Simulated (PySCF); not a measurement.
# Fine-structure interval of No⁷⁵⁺ by level of theory

No⁷⁵⁺ [Ar] 3d9 [3d3/2^4 3d5/2^5, M_J = 5/2] → No⁷⁵⁺ [Ar] 3d9 [3d3/2^3 3d5/2^6, M_J = 3/2], as a difference of total energies. Calculation: PySCF 2.14, in an uncontracted even-tempered set (15 s from 29 bohr⁻², ratio 2.8; 13 p from 38 bohr⁻², ratio 2.8; 8 d from 38 bohr⁻², ratio 2.8; 3 f from 130 bohr⁻², ratio 3); the two-component X2C-1e Hamiltonian. Correlated levels: [Ne] frozen; the 66 highest virtual spinors dropped. "Screened" scales the spin-orbit matrix elements by Boettger's factors to mimic the two-electron term; Breit and QED terms are absent.

```csv
method,fine-structure interval (cm⁻¹)
GHF (screened spin-orbit),2534500
GMP2 (screened spin-orbit),2533500
GHF (bare spin-orbit),2816000
```
